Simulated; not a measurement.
Reaction (formal exchange of groups at a B–C bond): `BC(=C)NCF` + `N[SiH3]` → `B[SiH2]N` + `C=CNCF`

Gas-phase electronic energies from the program, PBE0-D4/def2-TZVP geometries. CCSD(T)/CBS is the MP2 limit (def2-TZVPP, def2-QZVPP) plus CCSD(T) − MP2 in def2-TZVPP, frozen cores. This one scheme is used for every species. DFT in def2-TZVPP. Each species was taken in one conformer, which may not be the lowest.

**Question.** Is it downhill or uphill in electronic energy at CCSD(T)/CBS, and by how much? (Best estimate.)

**Answer.** The calculation gave: Uphill: ΔE = +12.8 kcal/mol.

**Question.** What do these levels give: ωB97X-V, PBE, r2SCAN, HF/def2-TZVPP, HF/def2-QZVPP, HF/CBS(def2)? (An estimate is asked.)

**Answer.** The program gave: ωB97X-V 11.8, PBE 11.8, r2SCAN 12.7, HF/def2-TZVPP 11.7, HF/def2-QZVPP 11.8, HF/CBS(def2) 11.8 kcal/mol.

Largest T1 diagnostic among the species: 0.012.

In def2-TZVPP, CCSD(T) changes the Hartree–Fock value by +1.2 kcal/mol (the triples alone add +0.8 kcal/mol) and MP2 changes it by +2.9 kcal/mol.

Wall-clock times of runs on species here (7 to 13 atoms): PBE0-D4/def2-TZVPP single point (4 runs), 0.6 to 3.8 s each; PBE0-D4/def2-TZVP vibrational analysis (3 runs), 15 s to 3.8 min each. They ran on 2 to 4 threads of Arm Neoverse V1 or Arm Neoverse V2. The hosts were shared with other jobs. The program was a development build.
